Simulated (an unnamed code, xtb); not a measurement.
# Relative energy of two isomers of C3H7PSi

Structure I: `C#C[Si@H](C)P`, a singlet. Structure II: `CC#C[SiH2]P`, a singlet. Both are isolated molecules in the gas phase, relaxed with B3LYP/def2-SVP; the shapes shown needn't be the lowest conformers.

I (Å):

```yaml
atoms:
  - { symbol: C, position_ang: [-0.1250, 3.2720, -0.1169] }
  - { symbol: C, position_ang: [-0.3428, 2.1113, 0.1835] }
  - { symbol: C, position_ang: [0.6847, -0.2837, 1.7772] }
  - { symbol: P, position_ang: [-0.7342, -0.9900, -1.2447] }
  - { symbol: Si, position_ang: [-0.6533, 0.3454, 0.6090] }
  - { symbol: H, position_ang: [0.0648, 4.2966, -0.3812] }
  - { symbol: H, position_ang: [-1.9947, 0.2557, 1.2553] }
  - { symbol: H, position_ang: [1.6796, -0.2199, 1.3088] }
  - { symbol: H, position_ang: [0.4957, -1.3347, 2.0483] }
  - { symbol: H, position_ang: [0.7029, 0.3159, 2.7012] }
  - { symbol: H, position_ang: [0.4445, -0.4294, -1.8286] }
  - { symbol: H, position_ang: [-1.6155, -0.1210, -1.9592] }
```

II (Å):

```xyz
12

C    -0.4852    3.1522    1.1963
C    -0.3922    1.7134    0.9890
C    -0.3160    0.5070    0.8197
P     0.7219   -1.8505   -1.4965
Si   -0.1834   -1.2935    0.5263
H    -0.6733    3.6798    0.2465
H     0.4484    3.5529    1.6246
H    -1.3069    3.4016    1.8880
H    -1.5376   -1.9145    0.5870
H     0.6748   -1.9124    1.5768
H     1.8088   -0.9295   -1.3762
H    -0.0953   -0.9332   -2.2278
```

Runs give these differences E(II) − E(I): GFN2-xTB −58.4 kJ/mol; HF/STO-3G +11.1 kJ/mol (at GFN2-xTB geometries); r2SCAN-D4/def2-SVP +5.5 kJ/mol (at GFN2-xTB geometries).

**Question.** Estimate which is lower in electronic energy at CCSD(T)/def2-SVP + ΔMP2/def2-TZVPP, and by roughly how much.

**Answer.** The CCSD(T)/def2-SVP + ΔMP2/def2-TZVPP calculation puts structure I lower, by 18.2 kJ/mol.

Level by level:

```csv
level,geometry,E(II) − E(I) (kJ/mol),departure from the last row (kJ/mol),"job, with rough time for the two"
GFN2-xTB,GFN2-xTB,−58.4,−76.6,optimisation
HF/STO-3G,GFN2-xTB,+11.1,−7.0,"single point, 0.42 s"
r2SCAN-D4/def2-SVP,GFN2-xTB,+5.5,−12.6,"single point, 4.3 s"
B3LYP/def2-SVP,B3LYP/def2-SVP,+0.2,−18.0,"optimisation, 40 s"
HF/def2-SVP,B3LYP/def2-SVP,+1.6,−16.5,part of the CCSD(T) run
MP2/def2-SVP,B3LYP/def2-SVP,+9.1,−9.1,part of the CCSD(T) run
CCSD(T)/def2-SVP,B3LYP/def2-SVP,+7.2,−11.0,single point
CCSD(T)/def2-SVP + ΔMP2/def2-TZVPP,B3LYP/def2-SVP,+18.2,,"single point, 38 s"
```

As drawn, II has 1 C–C, 1 Si–H in place of 1 C–Si, 1 C–H.

GFN2-xTB puts the two in the other order. B3LYP/def2-SVP, HF/def2-SVP find them nearly level. The largest departure from CCSD(T)/def2-SVP + ΔMP2/def2-TZVPP is that of GFN2-xTB, 76.6 kJ/mol. A small imaginary or near-zero mode remains, so no thermal terms are given. The last row adds to CCSD(T) the change of the MP2 difference between the two basis sets, here +11.0 kJ/mol.

The correlated steps freeze 13 core orbitals. Codes used: unnamed code, xtb 6.7.1; the last row on 2 threads of Intel(R) Xeon(R) Platinum 8488C (Sapphire Rapids) on a shared host.
